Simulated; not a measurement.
Input:

```yaml
crystal:
  periodic: [false, false, false]
  atoms:
    - { symbol: B, position_ang: [-0.434527, -0.639034, -0.225853] }
    - { symbol: H, position_ang: [0.845111, 1.032389, -1.494915] }
    - { symbol: F, position_ang: [0.325627, -1.599271, -0.736562] }
    - { symbol: F, position_ang: [-1.537297, -0.287177, -0.874557] }
    - { symbol: H, position_ang: [0.83516, 1.102503, -0.795897] }
    - { symbol: "N", position_ang: [-0.075879, 0.003831, 1.045498] }
    - { symbol: H, position_ang: [-0.677537, 0.68495, 1.489644] }
    - { symbol: H, position_ang: [0.719442, -0.298091, 1.592642] }
basis:
  gaussian: { orbitals: def2-SVP }
hamiltonian:
  xc: b3lyp
relax:
  f_tol: 0.03
  max_steps: 50
output:
  orbitals: {}
```

Launched with:

```bash
$ dft run input.yaml --threads 2 --pin off --max-ram 3072MiB --backend cpu --events-out ev --progress --plain --runs-dir out
```

Hardware: 2 threads of Arm Neoverse V2, with other jobs on the host.

Question: Roughly how long does this run take, and how much memory?

Answer: 22 s, with a peak of 0.14 GiB, for 20 ionic steps.
